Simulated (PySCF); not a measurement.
The aim was a calculation of C₃H₉FSi (SMILES CC[SiH](C)F), singlet, at a GFN2-xTB geometry with PySCF with CASSCF(6,5)/STO-3G.

Input for PySCF:
```python
from pyscf import gto, scf, mcscf
import numpy

mol = gto.M(
    atom='''
Si    0.38507081    0.43362144    0.23217500
C     1.54635895   -1.04059732    0.48449317
F     1.10015700    1.42718748   -0.83280249
C    -1.27683366   -0.07131093   -0.53696397
C    -2.10316716   -1.00304094    0.34506833
H     0.23732778    1.25847404    1.42718785
H     1.17878448   -1.71412046    1.25230873
H     2.53462232   -0.70646391    0.78703976
H     1.66252556   -1.61554913   -0.43097969
H    -1.86301082    0.82464728   -0.75069895
H    -1.10483545   -0.55749971   -1.50023629
H    -3.04865257   -1.25200302   -0.13373650
H    -2.32072629   -0.53377788    1.30178627
H    -1.56658810   -1.92939946    0.53651623
''',
    basis='sto-3g',
    verbose=3,
)

mf = scf.RHF(mol)
mf.kernel()
mc = mcscf.CASSCF(mf, 6, 5)
mc.fix_spin_(ss=0.0)
mc.kernel()
occ = numpy.linalg.eigvalsh(mc.fcisolver.make_rdm1(mc.ci, mc.ncas, mc.nelecas))[::-1]
ss = mc.fcisolver.spin_square(mc.ci, mc.ncas, mc.nelecas)[0]
print('natural occupations', occ.round(4), ' <S^2>', round(ss, 4))
```

Output, abridged:

```
converged SCF energy = -501.158981643321
Traceback (most recent call last):
  File "input.py", line 29, in <module>
  File "site-packages/pyscf/mcscf/mc1step.py", line 870, in kernel
  File "site-packages/pyscf/mcscf/casci.py", line 875, in check_sanity
  File "site-packages/pyscf/mcscf/casci.py", line 825, in ncore
AssertionError
```

Problem. What went wrong, and how is it mended?

Solution. The numbers of orbitals and electrons are swapped; PySCF takes orbitals first. The run stops with an error: `AssertionError`. Mend: CASSCF(mf, 5, 6).
```diff
 mf.kernel()
-mc = mcscf.CASSCF(mf, 6, 5)
+mc = mcscf.CASSCF(mf, 5, 6)
 mc.fix_spin_(ss=0.0)
```
The mended run converges to -501.19214 Eh.
